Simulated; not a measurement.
BeMe(vinyl) (C3H6Be). The state is a singlet with charge 0. Geometry PBE0-D4/def2-TZVP.

Cartesian coordinates in Å:
```
Be 0.292 -0.253 0.345
C 0.301 -1.757 1.091
H 0.288 -2.577 0.365
H -0.565 -1.897 1.747
H 1.193 -1.897 1.711
C 0.274 1.245 -0.408
C -0.664 1.607 -1.289
H 1.036 2.001 -0.210
H -1.480 0.947 -1.576
H -0.674 2.581 -1.776
```

Task: Estimate the orbital energies around the gap (eV) with HF/STO-3G, HF/def2-TZVP, PBE-D4/def2-SVP, r2SCAN-D4/def2-TZVP, B97M-V/def2-TZVP.

Result: 
```json
{"orbital": "HOMO−5", "HF/STO-3G": "-13.51", "HF/def2-TZVP": "-15.03", "PBE-D4/def2-SVP": "-9.40", "r2SCAN-D4/def2-TZVP": "-9.84", "B97M-V/def2-TZVP": "-9.96"}
{"orbital": "HOMO−4", "HF/STO-3G": "-13.38", "HF/def2-TZVP": "-14.37", "PBE-D4/def2-SVP": "-9.14", "r2SCAN-D4/def2-TZVP": "-9.60", "B97M-V/def2-TZVP": "-9.66"}
{"orbital": "HOMO−3", "HF/STO-3G": "-13.32", "HF/def2-TZVP": "-14.35", "PBE-D4/def2-SVP": "-9.12", "r2SCAN-D4/def2-TZVP": "-9.58", "B97M-V/def2-TZVP": "-9.64"}
{"orbital": "HOMO−2", "HF/STO-3G": "-10.86", "HF/def2-TZVP": "-12.16", "PBE-D4/def2-SVP": "-7.26", "r2SCAN-D4/def2-TZVP": "-7.61", "B97M-V/def2-TZVP": "-7.67"}
{"orbital": "HOMO−1", "HF/STO-3G": "-9.96", "HF/def2-TZVP": "-11.43", "PBE-D4/def2-SVP": "-6.69", "r2SCAN-D4/def2-TZVP": "-6.98", "B97M-V/def2-TZVP": "-7.04"}
{"orbital": "HOMO", "HF/STO-3G": "-8.51", "HF/def2-TZVP": "-10.04", "PBE-D4/def2-SVP": "-6.64", "r2SCAN-D4/def2-TZVP": "-6.89", "B97M-V/def2-TZVP": "-6.83"}
{"orbital": "LUMO", "HF/STO-3G": "5.92", "HF/def2-TZVP": "1.63", "PBE-D4/def2-SVP": "-1.58", "r2SCAN-D4/def2-TZVP": "-1.41", "B97M-V/def2-TZVP": "-1.38"}
{"orbital": "LUMO+1", "HF/STO-3G": "7.01", "HF/def2-TZVP": "2.55", "PBE-D4/def2-SVP": "-0.55", "r2SCAN-D4/def2-TZVP": "-0.12", "B97M-V/def2-TZVP": "-0.39"}
{"orbital": "LUMO+2", "HF/STO-3G": "10.92", "HF/def2-TZVP": "2.93", "PBE-D4/def2-SVP": "0.18", "r2SCAN-D4/def2-TZVP": "0.32", "B97M-V/def2-TZVP": "-0.18"}
{"orbital": "LUMO+3", "HF/STO-3G": "11.99", "HF/def2-TZVP": "4.30", "PBE-D4/def2-SVP": "1.02", "r2SCAN-D4/def2-TZVP": "1.37", "B97M-V/def2-TZVP": "1.20"}
{"orbital": "LUMO+4", "HF/STO-3G": "17.94", "HF/def2-TZVP": "4.72", "PBE-D4/def2-SVP": "1.88", "r2SCAN-D4/def2-TZVP": "2.23", "B97M-V/def2-TZVP": "1.54"}
{"orbital": "LUMO+5", "HF/STO-3G": "19.08", "HF/def2-TZVP": "5.32", "PBE-D4/def2-SVP": "2.48", "r2SCAN-D4/def2-TZVP": "2.84", "B97M-V/def2-TZVP": "2.19"}
```

Run times: 5 timed runs behind this (inputs of 10 atoms) took 0.62 to 8 s of wall time each (median 2.8 s), on 4 threads of Intel Xeon at 2.5 GHz. Among them: PBE-D4/def2-SVP single point, 2.8 s; r2SCAN-D4/def2-TZVP single point, 6.5 s; B97M-V/def2-TZVP single point, 8 s. Launch command: `dft run in.yaml --threads 4 --pin off --events-out ev --progress --plain --max-ram 3916MiB`. Each time covers all that its run computed. The hosts were shared with other jobs. The program was a development build.
